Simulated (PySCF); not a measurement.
**Computed vibrations of [ThO]2+**

[ThO]2+ (singlet). PySCF 2.14.0, RKS BP86, Th Stuttgart RSC 1997 with ECP60, O def2-SVP; non-relativistic Hamiltonian with scalar-relativistic core potentials where named; density fitting; no spin-orbit coupling. Central differences of gradients.

```xyz
2

Th    0.0000    0.0000   -0.1146
O     0.0000    0.0000    1.6628
```

Run from Python with OMP_NUM_THREADS=2. Where DIIS fails, smearing, a level shift and second-order steps follow.
It took 17 s on 2 threads of Arm Neoverse V2, with other jobs on the host.

(1) What are the harmonic wavenumbers and infrared intensities?

(2) Is this a minimum?

Answers

(1) Modes are labelled in C∞v; negative numbers are unstable modes, those under 60 cm⁻¹ near the noise; a finer grid moves soft modes by up to 10 cm⁻¹.
| cm⁻¹ | km/mol | symmetry |
| --- | --- | --- |
| 1006 | 102.2 | σ+ |

(2) Yes. Ideal gas at 298.15 K and 1 bar: S = 239.2 J/(mol K), Cp = 30.7 J/(mol K), H − H(0 K) = 8.8 kJ/mol (rigid rotor, harmonic modes, spin degeneracy alone).
